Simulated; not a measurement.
All-electron atom: Ac39+ in [Kr] 4d10 4f4 (the NIST ground configuration). Calculated with a radial shooting solver on a logarithmic mesh with Libxc functionals: Dirac Kohn-Sham, relativistic LDA (MacDonald-Vosko exchange, VWN5 correlation), spin-unpolarised, spherical densities, finite nucleus; open shells fill j = l - 1/2 first; Fermi nuclear charge, rms radius 5.6697 fm.

Normalised radial functions P(r) = r R(r) (large component), r in bohr:

| r | 4d3/2 | 4d5/2 | 4f7/2 |
|---|---|---|---|
| 0.001308 | 0.0003 | 0.0001 | 0.0000 |
| 0.001487 | 0.0003 | 0.0001 | 0.0000 |
| 0.001676 | 0.0004 | 0.0001 | 0.0000 |
| 0.00189 | 0.0006 | 0.0002 | 0.0000 |
| 0.002131 | 0.0008 | 0.0003 | 0.0000 |
| 0.002403 | 0.0010 | 0.0004 | 0.0000 |
| 0.002709 | 0.0013 | 0.0005 | 0.0000 |
| 0.003055 | 0.0017 | 0.0008 | 0.0000 |
| 0.003444 | 0.0023 | 0.0011 | 0.0000 |
| 0.003883 | 0.0030 | 0.0015 | 0.0000 |
| 0.004378 | 0.0040 | 0.0021 | 0.0000 |
| 0.004936 | 0.0053 | 0.0029 | 0.0000 |
| 0.005566 | 0.0070 | 0.0041 | 0.0000 |
| 0.006275 | 0.0094 | 0.0057 | 0.0001 |
| 0.007075 | 0.0125 | 0.0079 | 0.0001 |
| 0.007978 | 0.0166 | 0.0109 | 0.0001 |
| 0.008995 | 0.0221 | 0.0150 | 0.0002 |
| 0.01022 | 0.0299 | 0.0211 | 0.0004 |
| 0.01153 | 0.0397 | 0.0289 | 0.0006 |
| 0.013 | 0.0526 | 0.0393 | 0.0009 |
| 0.01465 | 0.0695 | 0.0533 | 0.0013 |
| 0.01652 | 0.0913 | 0.0718 | 0.0021 |
| 0.01863 | 0.1195 | 0.0961 | 0.0032 |
| 0.021 | 0.1555 | 0.1276 | 0.0048 |
| 0.02368 | 0.2008 | 0.1680 | 0.0074 |
| 0.0267 | 0.2571 | 0.2190 | 0.0112 |
| 0.0301 | 0.3261 | 0.2825 | 0.0167 |
| 0.03394 | 0.4089 | 0.3600 | 0.0249 |
| 0.03827 | 0.5060 | 0.4523 | 0.0368 |
| 0.04315 | 0.6168 | 0.5593 | 0.0537 |
| 0.04865 | 0.7385 | 0.6791 | 0.0777 |
| 0.05485 | 0.8661 | 0.8074 | 0.1110 |
| 0.06185 | 0.9914 | 0.9370 | 0.1564 |
| 0.07029 | 1.1090 | 1.0639 | 0.2221 |
| 0.07925 | 1.1876 | 1.1565 | 0.3034 |
| 0.08936 | 1.2168 | 1.2047 | 0.4072 |
| 0.1007 | 1.1768 | 1.1884 | 0.5362 |
| 0.1136 | 1.0496 | 1.0883 | 0.6914 |
| 0.1281 | 0.8231 | 0.8897 | 0.8711 |
| 0.1444 | 0.4951 | 0.5875 | 1.0703 |
| 0.1628 | 0.0778 | 0.1902 | 1.2792 |
| 0.1836 | -0.3997 | -0.2769 | 1.4833 |
| 0.207 | -0.8924 | -0.7712 | 1.6640 |
| 0.2334 | -1.3444 | -1.2378 | 1.8002 |
| 0.2631 | -1.6978 | -1.6174 | 1.8718 |
| 0.2967 | -1.9058 | -1.8591 | 1.8634 |
| 0.3345 | -1.9435 | -1.9325 | 1.7689 |
| 0.3771 | -1.8160 | -1.8365 | 1.5937 |
| 0.4252 | -1.5577 | -1.6004 | 1.3549 |
| 0.4833 | -1.2000 | -1.2533 | 1.0606 |
| 0.5449 | -0.8525 | -0.9043 | 0.7812 |
| 0.6144 | -0.5466 | -0.5891 | 0.5290 |
| 0.6927 | -0.3129 | -0.3428 | 0.3256 |
| 0.781 | -0.1579 | -0.1761 | 0.1798 |
| 0.8806 | -0.0692 | -0.0787 | 0.0879 |
| 0.9929 | -0.0259 | -0.0301 | 0.0373 |
| 1.119 | -0.0081 | -0.0097 | 0.0136 |

4d3/2: eigenvalue -2034.7 eV, 1 radial node at r = 0.166 bohr, <r> = 0.340 bohr, 90 % of the charge inside 0.498 bohr. 4d5/2: eigenvalue -1991.4 eV, 1 radial node at r = 0.171 bohr, <r> = 0.348 bohr, 90 % of the charge inside 0.508 bohr. 4f7/2 (empty): eigenvalue -1694.2 eV, 0 radial nodes, <r> = 0.325 bohr, 90 % of the charge inside 0.487 bohr.

Timing: the run behind this needed 0.1 s of wall time on one thread (processor not recorded).
